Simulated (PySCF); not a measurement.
**¹⁵N chemical shifts**

[PySCF 2.14: GFN2-xTB geometry; shieldings: GIAO PBE0/pcSseg-1; one averaged value for each set of equivalent atoms; no solvent; one conformer; non-relativistic Hamiltonian]

Shieldings were converted by a linear fit to measured shifts: ¹⁵N: δ = -148.07 − 0.921σ (rms 6.3 ppm, 71 shifts vs CH3NO2, solution or neat liquid). A few per cent of atoms miss by over 2 rms, more outside the fitted compound classes.

Give the ¹⁵N shifts of `CC[C@@H](C(F)F)[Si@@H](N)NC`, `N#C[SiH2]N([SiH3])[SiH](N)N`, `C=C[Si@@H](O)N(C)C/C=N/C`, `CCOC[SiH](N)N`.

Results:


```
                                                                  compound                            environment  δ (ppm)
[CH3:1][CH2:2][C@@H:3]([CH:4]([F:5])[F:6])[Si@@H:7]([NH2:8])[NH:9][CH3:10]        N9: nitrogen bonded to C, Si, H   -359.6
[CH3:1][CH2:2][C@@H:3]([CH:4]([F:5])[F:6])[Si@@H:7]([NH2:8])[NH:9][CH3:10]         N8: nitrogen bonded to Si, 2 H   -376.8
                 [N:1]#[C:2][SiH2:3][N:4]([SiH3:5])[SiH:6]([NH2:7])[NH2:8]                   N1: nitrile nitrogen    -63.7
                 [N:1]#[C:2][SiH2:3][N:4]([SiH3:5])[SiH:6]([NH2:7])[NH2:8]  N7/8: nitrogen bonded to Si, 2 H (×2)   -362.7
                 [N:1]#[C:2][SiH2:3][N:4]([SiH3:5])[SiH:6]([NH2:7])[NH2:8]            N4: nitrogen bonded to 3 Si   -374.0
[CH2:1]=[CH:2][Si@@H:3]([OH:4])[N:5]([CH3:6])[CH2:7]/[CH:8]=[N:9]/[CH3:10]                     N9: imine nitrogen    -61.3
[CH2:1]=[CH:2][Si@@H:3]([OH:4])[N:5]([CH3:6])[CH2:7]/[CH:8]=[N:9]/[CH3:10]         N5: nitrogen bonded to 2 C, Si   -360.9
                                                             CCOC[SiH](N)N        nitrogen bonded to Si, 2 H (×2)   -379.5
```

Cost: 4 timed runs behind this (PBE0/pcSseg-1 NMR shielding; inputs of 18 to 24 atoms) needed 26 s to 2.4 min of wall time each, on one thread of various Arm Neoverse processors. The hosts were shared, so the times are rough.
